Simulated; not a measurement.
Kinetic energies: the exact non-interacting value of the Kohn-Sham orbitals and orbital-free approximations, in hartree. Species: Hs+ [Rn] 5f14 6d5 7s2; In2+ [Kr] 4d10 5s1. Calculated with a radial shooting solver on a logarithmic mesh with Libxc functionals: non-relativistic Kohn-Sham, r2SCAN, spin-polarised, spherical densities, point nucleus; meta-GGA in the generalised Kohn-Sham scheme. Every spin shell is full or empty, so the densities are truly spherical. Functionals are evaluated on that one density, not self-consistently.

functional	Hs+	In2+
exact	37553.0	5739.51
Thomas-Fermi	35986	5434.9
TF + vW	48003	7837.5
TF + vW/9	37321	5701.8
TF + vW/5	38389	5915.4
APBEK	37576	5747.7
Perdew 92	37324	5702.3
Thakkar	37236	5708.3
LKT	42900	6851.7
DePristo-Kress	37482	5735.5

Of two timed runs behind this, the shorter took 0.31 s of wall time and the longer 0.53 s, on one thread (processor not recorded).
